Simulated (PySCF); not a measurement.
## Radial density of Rf⁶⁹⁺ (rutherfordium, charge +69)

UHF, [Ar] 3d10 4s2 4p5, 2P determinant. Calculation: PySCF 2.14, in an uncontracted even-tempered set (17 s from 12 bohr⁻², ratio 2.5; 14 p from 16 bohr⁻², ratio 2.5; 7 d from 28 bohr⁻², ratio 2.5; 4 f from 76 bohr⁻², ratio 2.7; 4 g from 110 bohr⁻², ratio 2.7); scalar relativity by spin-free X2C-1e.

| r (bohr) | 4πr²ρ (e/bohr) | 4πr²(ρα − ρβ) |
| --- | --- | --- |
| 0.0155 | 136.8 | 0.9322 |
| 0.0261 | 192.5 | 1.2578 |
| 0.0439 | 188.7 | 0.1460 |
| 0.0739 | 158.4 | 1.4061 |
| 0.124 | 160.5 | 0.7769 |
| 0.209 | 55.05 | 3.9068 |
| 0.352 | 15.95 | 2.4854 |
| 0.592 | 0.09424 | 0.0133 |

Densities and radii are taken from the X2C orbitals without a picture-change correction, which distorts them close to the nucleus.

Spin-orbit coupling, absent here, splits the open shell strongly.
